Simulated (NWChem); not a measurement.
System: C$_{2}$H$_{4}$O$_{3}$Si; SMILES O=CC1O[SiH2]O1

```xyz
10

O      0.0358     2.7275     0.0000
C      0.4139     1.5922     0.0000
C     -0.5163     0.3876     0.0000
O     -0.2147    -0.4576    -1.1016
Si     0.2051    -1.6758     0.0000
O     -0.2147    -0.4576     1.1016
H      1.5007     1.3127     0.0000
H     -1.5700     0.7199     0.0000
H     -0.6757    -2.8731     0.0000
H      1.6368    -2.0759     0.0000
```
Atoms are numbered in this order, from 1.

Computed with NWChem. Pople sets run with spherical d functions. Medium grid unless said otherwise, to which SCAN and Minnesota functionals are sensitive. Coordinates come from a PBE0/def2-SVP optimisation. Total energies of different functionals are on different scales.

| level | energy (Ha) | highest occupied level (eV) | orbital gap (eV) | dipole (D) |
|---|---|---|---|---|
| B3LYP/6-31G* | -593.7861 | -7.09 | 5.45 | 3.27 |
| PBE/6-31G* | -593.2849 | -5.71 | 3.23 | 3.07 |
| OLYP/6-31G* | -593.6728 | -5.59 | 3.32 | 3.09 |
| r2SCAN/6-31G* | -593.5874 | -6.12 | 3.82 | 3.25 |
| M06-L/6-31G* | -593.7368 | -6.15 | 3.94 | 3.24 |
| LDA (Slater exchange, PW92)/6-31G* | -590.2776 | -5.83 | 3.08 | 3.14 |
| BHandHLYP/6-31G* | -593.6156 | -8.91 | 8.60 | 3.54 |
